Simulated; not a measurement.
Cartesian coordinates in Å:
```
N 1.3063 -0.0283 1.2495
Si 0.2070 -0.4066 0.0158
N -1.3028 -0.7910 0.6748
F 0.9381 -1.5804 -0.7971
C -0.1233 0.9661 -1.2325
F -1.2783 0.6863 -1.9714
H 2.2869 -0.2365 1.1832
H 1.0756 0.5564 2.0326
H -1.4098 -1.4770 1.4033
H -2.1301 -0.7027 0.1069
H 0.7066 1.0873 -1.9364
H -0.2761 1.9266 -0.7285
```

Total charge 0; spin multiplicity 1.

(1) List the CAM-B3LYP/def2-TZVPP orbital energies in eV. (Best estimate.)

## Answers

(1) Computed: Occupied: -1801.75, -673.06, -672.94, -391.06, -391.00, -280.26, -146.14, -101.53, -101.47, -101.45, -34.45, -34.09, -25.78, -25.16, -20.95, -16.97, -15.77, -15.72, -15.18, -15.09, -14.41, -14.12, -13.96, -13.26, -12.78, -11.30, -10.40, -9.45, -9.13. Lowest empty: 1.55, 1.96, 2.78, 3.21, 3.33, 3.52, 3.69, 4.22.
